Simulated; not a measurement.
C2H3O2, SMILES CC(=O)[O-], charge -1. Atoms are numbered in the order given.

```xyz
7

C     -1.3361    -0.1735     0.0126
C      0.2026     0.0184    -0.0044
O      0.8922    -1.0222    -0.0903
O      0.5901     1.2061     0.0753
H     -1.7386     0.1970     0.9690
H     -1.6152    -1.2291    -0.1164
H     -1.7946     0.4335    -0.7840
```
Charge -1, spin multiplicity 1.

Geometry: PBE0-D3(BJ)/def2-SVPD.

Two levels are set side by side: PBE-D3(BJ)/def2-SVPD and PBE0-D3(BJ)/def2-SVPD. Each level has its own optimised geometry; the coordinates shown are those of the second. Differences are taken from unrounded values.

```csv
quantity,PBE0-D3(BJ)
mean bond length (Å),1.226
bond C1–C2 (Å),1.551
bond C2–O3 (Å),1.251
bond C2–O4 (Å),1.252
bond C1–H5 (Å),1.102
bond C1–H6 (Å),1.099
bond C1–H7 (Å),1.101
```

### Question
What does PBE-D3(BJ) give, and how far is it from PBE0-D3(BJ)? (An estimate is asked for; the answer gives what the named calculation found.)

### Answer

```csv
quantity,PBE-D3(BJ),PBE-D3(BJ) minus PBE0-D3(BJ)
mean bond length (Å),1.237,0.011
bond C1–C2 (Å),1.565,0.014
bond C2–O3 (Å),1.266,0.015
bond C2–O4 (Å),1.266,0.014
bond C1–H5 (Å),1.110,0.008
bond C1–H6 (Å),1.108,0.008
bond C1–H7 (Å),1.110,0.008
```

GGA bonds tend to be longer and softer than those of functionals with exact exchange. Differences between two approximate levels are no errors against the true value.
